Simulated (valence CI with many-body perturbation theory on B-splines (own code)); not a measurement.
# Forbidden lines of Lv⁴³⁺

Method: relativistic CI+MBPT: five valence electrons over a frozen Dirac-Fock core [Xe] 4f14, a basis of 7 s, 7 p, 8 d, 6 f, 4 g, 1 h functions for each j, with the one-electron correlation potential Σ1, the two-electron term Σ2, the three-electron term Σ3, Breit, model QED; selected CI, second order for the rest (own B-spline code, finite nucleus).

No measured spectrum was set against this ion. As an estimate, large intervals hold to a few tenths of a per cent, small ones and those within an open d or f shell to about a per cent. The list stops below the first excitations out of the core. Only levels of the ground parity were solved; by the run's estimate the other parity begins above the list, which can be wrong where configurations are misplaced. The start configuration was taken from a lighter ion of the sequence.

Lines 51 to 83 of 83 in falling wavelength, among levels below 142.40 eV, chosen from the decays that carry over 1 % of a level's rate. Wavelengths and rates use the calculated energies. Electric multipoles are in the length gauge, E1 and E2 with the static RPA response of the core. Weak lines are less certain than strong ones. Lines between different terms over intervals too small for the method are left out, as are lines whose strength nearly cancels. The highest levels of a list are the least certain.

Levels are named by their leading jj configuration (3d3/2^4 stands for four electrons in 3d with j = 3/2), which in mixed levels can hold well under half, so a name can repeat and another be missing. Letters in brackets count levels of one name in rising energy.

| λ vac (nm) | Upper | Lower | Type | A (s⁻¹) | Branch % |
| --- | --- | --- | --- | --- | --- |
| 23.79 | (5d3/2^3 5d5/2^2) J=5/2 [b] | (5d3/2^4 5d5/2) J=5/2 | M1 | 1.38e+04 | 56.7 |
| 23.79 | (5d3/2^3 5d5/2^2) J=5/2 [b] | (5d3/2^4 5d5/2) J=5/2 | E2 | 9.15e+03 | 37.6 |
| 23.62 | (5d3/2^2 5d5/2^3) J=7/2 [c] | (5d3/2^3 5d5/2^2) J=5/2 [b] | M1 | 1.32e+05 | 17.5 |
| 23.52 | (5d3/2^2 5d5/2^3) J=9/2 [b] | (5d3/2^3 5d5/2^2) J=7/2 [a] | M1 | 2.18e+05 | 15.2 |
| 23.33 | (5d3/2^2 5d5/2^3) J=5/2 [c] | (5d3/2^3 5d5/2^2) J=3/2 [a] | M1 | 2.24e+05 | 14.1 |
| 23.32 | (5d3/2^2 5d5/2^3) J=3/2 [b] | (5d3/2^3 5d5/2^2) J=3/2 [a] | M1 | 1.33e+05 | 21.5 |
| 23.24 | (5d3/2^2 5d5/2^3) J=7/2 [b] | (5d3/2^3 5d5/2^2) J=7/2 [a] | M1 | 1.65e+04 | 3.5 |
| 23.18 | (5d3/2^3 5d5/2^2) J=7/2 [b] | (5d3/2^4 5d5/2) J=5/2 | M1 | 1.97e+04 | 98.5 |
| 23.11 | (5d3/2^3 5d5/2^2) J=1/2 | (5d3/2^4 5d5/2) J=5/2 | E2 | 6.58e+03 | 87.7 |
| 23.08 | (5d3/2^2 5d5/2^3) J=5/2 [c] | (5d3/2^3 5d5/2^2) J=7/2 [a] | M1 | 4.80e+05 | 30.1 |
| 23.08 | (5d3/2^2 5d5/2^3) J=7/2 [c] | (5d3/2^3 5d5/2^2) J=9/2 | M1 | 2.90e+05 | 38.4 |
| 23.03 | (5d3/2^2 5d5/2^3) J=5/2 [d] | (5d3/2^3 5d5/2^2) J=3/2 [b] | M1 | 3.18e+05 | 48.9 |
| 22.96 | (5d3/2^2 5d5/2^3) J=9/2 [c] | (5d3/2^3 5d5/2^2) J=7/2 [b] | M1 | 3.16e+05 | 77.4 |
| 22.90 | (5d3/2^2 5d5/2^3) J=3/2 [a] | (5d3/2^3 5d5/2^2) J=5/2 [a] | M1 | 5.77e+05 | 25.2 |
| 22.80 | (5d3/2^2 5d5/2^3) J=5/2 [b] | (5d3/2^3 5d5/2^2) J=5/2 [a] | M1 | 1.56e+04 | 1.2 |
| 22.43 | (5d3/2^2 5d5/2^3) J=1/2 [b] | (5d3/2^3 5d5/2^2) J=3/2 [a] | M1 | 4.50e+05 | 41.4 |
| 21.91 | (5d3/2^2 5d5/2^3) J=9/2 [c] | (5d3/2^3 5d5/2^2) J=9/2 | E2 | 6.80e+03 | 1.7 |
| 21.66 | (5d3/2^2 5d5/2^3) J=7/2 [b] | (5d3/2^3 5d5/2^2) J=5/2 [a] | M1 | 4.88e+03 | 1.0 |
| 21.51 | (5d3/2^2 5d5/2^3) J=3/2 [b] | (5d3/2^3 5d5/2^2) J=5/2 [a] | M1 | 2.00e+04 | 3.2 |
| 21.32 | (5d3/2^2 5d5/2^3) J=9/2 [c] | (5d3/2^3 5d5/2^2) J=11/2 | M1 | 6.05e+04 | 14.8 |
| 21.30 | (5d3/2^2 5d5/2^3) J=3/2 [c] | (5d3/2^3 5d5/2^2) J=1/2 | M1 | 1.40e+05 | 32.1 |
| 21.24 | (5d3/2^2 5d5/2^3) J=3/2 [c] | (5d3/2^3 5d5/2^2) J=7/2 [b] | E2 | 7.15e+03 | 1.6 |
| 20.95 | (5d3/2^2 5d5/2^3) J=9/2 [c] | (5d3/2^3 5d5/2^2) J=7/2 [a] | M1 | 1.95e+04 | 4.8 |
| 20.75 | (5d3/2^2 5d5/2^3) J=3/2 [c] | (5d3/2^3 5d5/2^2) J=5/2 [b] | M1 | 6.21e+04 | 14.3 |
| 20.72 | (5d3/2^3 5d5/2^2) J=3/2 [b] | (5d3/2^4 5d5/2) J=5/2 | M1 | 7.29e+04 | 89.9 |
| 20.72 | (5d3/2^3 5d5/2^2) J=3/2 [b] | (5d3/2^4 5d5/2) J=5/2 | E2 | 6.11e+03 | 7.5 |
| 20.60 | (5d3/2^2 5d5/2^3) J=5/2 [d] | (5d3/2^3 5d5/2^2) J=7/2 [b] | M1 | 5.22e+04 | 8.0 |
| 20.59 | (5d3/2^2 5d5/2^3) J=7/2 [c] | (5d3/2^3 5d5/2^2) J=5/2 [a] | M1 | 8.98e+03 | 1.2 |
| 20.14 | (5d3/2^2 5d5/2^3) J=5/2 [d] | (5d3/2^3 5d5/2^2) J=5/2 [b] | M1 | 6.89e+03 | 1.1 |
| 19.13 | (5d3/2^2 5d5/2^3) J=5/2 [d] | (5d3/2^3 5d5/2^2) J=3/2 [a] | M1 | 8.01e+04 | 12.3 |
| 18.97 | (5d3/2^2 5d5/2^3) J=5/2 [d] | (5d3/2^3 5d5/2^2) J=7/2 [a] | M1 | 9.27e+04 | 14.2 |
| 17.90 | (5d3/2^2 5d5/2^3) J=5/2 [d] | (5d3/2^3 5d5/2^2) J=5/2 [a] | M1 | 7.51e+04 | 11.5 |
| 11.08 | (5d3/2^2 5d5/2^3) J=3/2 [c] | (5d3/2^4 5d5/2) J=5/2 | E2 | 6.57e+03 | 1.5 |

Timing: the calculation behind this took 4.8 min of wall time on one thread of Arm Neoverse V1. The host was shared with other jobs.
